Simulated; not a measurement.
Reaction (isomerisation): `C=C[SiH2]I` → `[SiH3]/C=C/I`

Computed with an electronic-structure code on PBE0-D4/def2-TZVP structures; ΔE is electronic, products minus reactants. CBS: MP2 limit from def2 TZ/QZ plus the TZ coupled-cluster correction, frozen cores. DFT in def2-TZVPP. B3LYP here is the variant with VWN-RPA as its local correlation; programs differ in this. def2 core potentials past Kr. For I outer-core shells are correlated without core-valence functions, which leaves a few kJ/mol of doubt a bond. One conformer a species, not always the lowest.

`C=C[SiH2]I`:

Cartesian coordinates in Å:
```
C 0.441 0.146 -1.524
C 0.677 0.255 -0.219
Si -0.651 -0.012 1.040
I -0.098 -1.942 2.444
H 1.216 0.307 -2.267
H -0.543 -0.111 -1.907
H 1.682 0.506 0.116
H -0.789 1.142 1.961
H -1.936 -0.293 0.356
```

`[SiH3]/C=C/I`:

Z-matrix (Å, degrees):
```
Si
C 1 1.863
H 1 1.486 2 108.7
H 1 1.487 2 110.4 3 120.3
H 1 1.487 2 110.4 3 -120.3
C 2 1.324 1 120.9 3 -0.1
H 2 1.087 1 119.6 3 179.9
I 6 2.085 2 124.4 1 -180.0
H 6 1.084 2 123.8 1 0.0
```

Is it downhill or uphill in electronic energy at CCSD(T)/CBS, and by how much? (An estimate is asked.)

Computed: Uphill: ΔE = +127.8 kJ/mol.

What do these levels give: PBE0-D4, B3LYP-D4, ωB97X-V, r2SCAN, PBE0, HF/def2-TZVPP, MP2/def2-TZVPP, CCSD/def2-TZVPP, CCSD(T)/def2-TZVPP, HF/def2-QZVPP, MP2/def2-QZVPP, MP2/CBS(def2)? (An estimate is asked.)

The calculation gave: PBE0-D4 129.0, B3LYP-D4 123.4, ωB97X-V 128.2, r2SCAN 125.8, PBE0 128.6, HF/def2-TZVPP 141.4, MP2/def2-TZVPP 124.8, CCSD/def2-TZVPP 125.3, CCSD(T)/def2-TZVPP 121.8, HF/def2-QZVPP 141.1, MP2/def2-QZVPP 128.1, MP2/CBS(def2) 130.8 kJ/mol.

Largest T1 diagnostic among the species: 0.011.

From PBE to PBE0 (25 % exact exchange), in def2-TZVPP and without D4, ΔE moves by +9.0 kJ/mol. In def2-TZVPP, CCSD(T) changes the Hartree–Fock value by −19.6 kJ/mol (the triples alone add −3.5 kJ/mol) and MP2 changes it by −16.6 kJ/mol.

Wall times of runs on species here (9 atoms): PBE0-D4/def2-TZVPP single point (2 runs), 1.5 to 2.6 s each; B3LYP-D4/def2-TZVPP single point (2 runs), 2.4 to 4 s each; wB97X-V/def2-TZVPP single point (2 runs), 4.3 to 7 s each; PBE0-D4/def2-TZVP relaxation (2 runs), 9.5 to 30 s each; CCSD(T)/def2-TZVPP single point (2 runs), 34 s to 2.1 min each; PBE0-D4/def2-TZVP vibrational analysis, 1.8 min. They ran on 4 threads of Arm Neoverse V1 or Intel Xeon 6975P-C (where recorded). Some hosts were shared, and the program was a development build.
